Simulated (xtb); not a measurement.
xtb input:

```bash
xtb mol.xyz --gfn 2 --sp --chrg -1 --uhf 0
```
mol.xyz:
```
3

O     -1.21346238    -0.49365401     0.06991401
S     -0.11286175     0.45810328    -0.01665189
F      1.27927632    -0.37560225    -0.03254241
```

What final total energy does it print?

-12.23415 Eh (GFN2-xTB).

This state (charge -1, singlet) is run at the relaxed geometry of the species with charge 0 and multiplicity 2.
